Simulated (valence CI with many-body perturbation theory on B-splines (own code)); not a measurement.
## Ra⁵⁶⁺: what each term of the Hamiltonian does

Computed by valence CI with perturbative core correlation (CI+MBPT): four valence electrons over a frozen Dirac-Fock core [Ar] 3d10, radial functions for each j: 11 s, 11 p, 9 d, 7 f, 5 g, 2 h, 1 i, with the one-electron correlation potential Σ1, the two-electron term Σ2, the three-electron term Σ3, Breit, model QED; selected CI, second order for the rest (own B-spline code, finite nucleus).

The last digits are not significant, and no measured levels were compared; by estimate large intervals hold to a few tenths of a per cent, small ones and those within an open d or f shell to about a per cent.

Each rung adds one term. CI alone is the Dirac-Coulomb CI over the frozen core; QED comes last and gives the full result, which names the levels. Energies are above (4s^2 4p1/2^2) J=0 on the same rung, in eV.

Levels are named by their leading jj configuration (3d3/2^4 stands for four electrons in 3d with j = 3/2), which in mixed levels can hold well under half, so a name can repeat and another be missing. Letters in brackets count levels of one name in rising energy.

```csv
Level,CI alone,Σ1,Σ2,Σ3,Breit,QED,Full
(4s^2 4p1/2 4p3/2) J=1,240.56,+0.422,+0.320,+0.019,-2.695,+0.176,238.81
(4s^2 4p1/2 4p3/2) J=2,246.17,+0.423,+0.249,+0.008,-2.783,+0.175,244.25
(4s 4p1/2^2 4p3/2) J=2,375.83,+0.253,+0.353,+0.044,-0.701,-2.323,373.45
(4s 4p1/2^2 4p3/2) J=1,395.09,+0.249,-0.299,+0.022,-0.726,-2.254,392.08
(4s^2 4p1/2 4d3/2) J=2,445.50,+0.093,+0.120,+0.042,-3.271,-0.417,442.06
(4s^2 4p1/2 4d3/2) J=1,471.00,+0.109,-1.072,-0.008,-3.079,-0.509,466.44
(4s^2 4p3/2^2) J=2,490.92,+0.844,+0.542,+0.015,-5.390,+0.336,487.27
(4s^2 4p3/2^2) J=0,502.76,+0.845,+0.389,-0.007,-5.280,+0.336,499.04
(4s^2 4p1/2 4d5/2) J=2,509.74,+0.265,-0.525,+0.024,-4.102,-0.327,505.07
(4s^2 4p1/2 4d5/2) J=3,510.92,+0.265,-0.361,+0.018,-4.277,-0.297,506.27
(4s 4p1/2^2 4d3/2) J=1,582.19,-0.075,+0.066,+0.060,-1.045,-2.931,578.27
(4s 4p1/2^2 4d3/2) J=2,587.33,-0.071,+0.016,+0.048,-1.140,-2.926,583.25
(4s 4p1/2 4p3/2^2) J=2 [a],611.04,+0.667,+0.776,+0.057,-3.323,-2.134,607.08
(4s 4p1/2 4p3/2^2) J=3,622.99,+0.671,+0.549,+0.044,-3.531,-2.120,618.60
(4s 4p1/2 4p3/2^2) J=0,630.06,+0.668,+0.553,+0.031,-3.291,-2.093,625.93
(4s 4p1/2 4p3/2^2) J=1 [a],640.52,+0.673,+0.031,+0.024,-3.392,-2.103,635.75
(4s 4p1/2 4p3/2^2) J=2 [b],642.68,+0.667,-0.137,+0.028,-3.540,-2.039,637.65
(4s 4p1/2^2 4d5/2) J=3,643.07,+0.097,-0.359,+0.058,-2.177,-2.777,637.91
(4s 4p1/2 4p3/2^2) J=1 [b],644.72,+0.678,-0.435,+0.018,-3.309,-2.156,639.52
(4s 4p1/2^2 4d5/2) J=2,653.47,+0.096,-0.532,+0.018,-2.041,-2.819,648.20
(4s^2 4p3/2 4d3/2) J=2,707.78,+0.532,-0.618,+0.017,-5.741,-0.393,701.58
(4s^2 4p3/2 4d3/2) J=3,709.91,+0.521,-0.379,+0.013,-5.985,-0.265,703.82
(4s^2 4p3/2 4d3/2) J=1,710.12,+0.527,-0.528,+0.019,-5.796,-0.325,704.02
(4s^2 4p3/2 4d3/2) J=0,710.02,+0.527,-0.490,+0.020,-5.680,-0.328,704.07
(4s^2 4p1/2 4f5/2) J=3,730.15,+0.207,-0.356,-0.056,-4.796,-0.437,724.71
(4s^2 4p1/2 4f5/2) J=2,737.96,+0.207,-0.435,-0.093,-4.661,-0.439,732.54
(4s^2 4p3/2 4d5/2) J=4,745.08,+0.682,+0.367,+0.050,-6.915,-0.121,739.15
(4s^2 4p1/2 4f7/2) J=3,750.74,+0.328,-0.513,-0.086,-5.257,-0.398,744.81
(4s^2 4p1/2 4f7/2) J=4,751.06,+0.330,-0.365,-0.088,-5.468,-0.370,745.10
(4s^2 4p3/2 4d5/2) J=2,751.96,+0.687,+0.020,+0.040,-6.805,-0.163,745.74
(4s^2 4p3/2 4d5/2) J=3,768.67,+0.680,-0.786,-0.010,-6.822,-0.155,761.58
```

The middle columns are the shifts that each term adds.

(1) How does the ionisation energy move along the ladder, and which term matters most?

Results:

(1) CI alone 3688.1, + Σ1 3690.2, + Σ2 3690.7, + Σ3 3690.5, + Breit 3684.7, + QED 3684.5 eV. The largest step is Breit, -5.8 eV. NIST lists 3682 ± 5 eV (theoretical).

Cost: the calculation behind this took 6.2 min of wall time on one thread of Intel Xeon Platinum 8259CL (Skylake/Cascade Lake). The host was shared, so the time is rough.
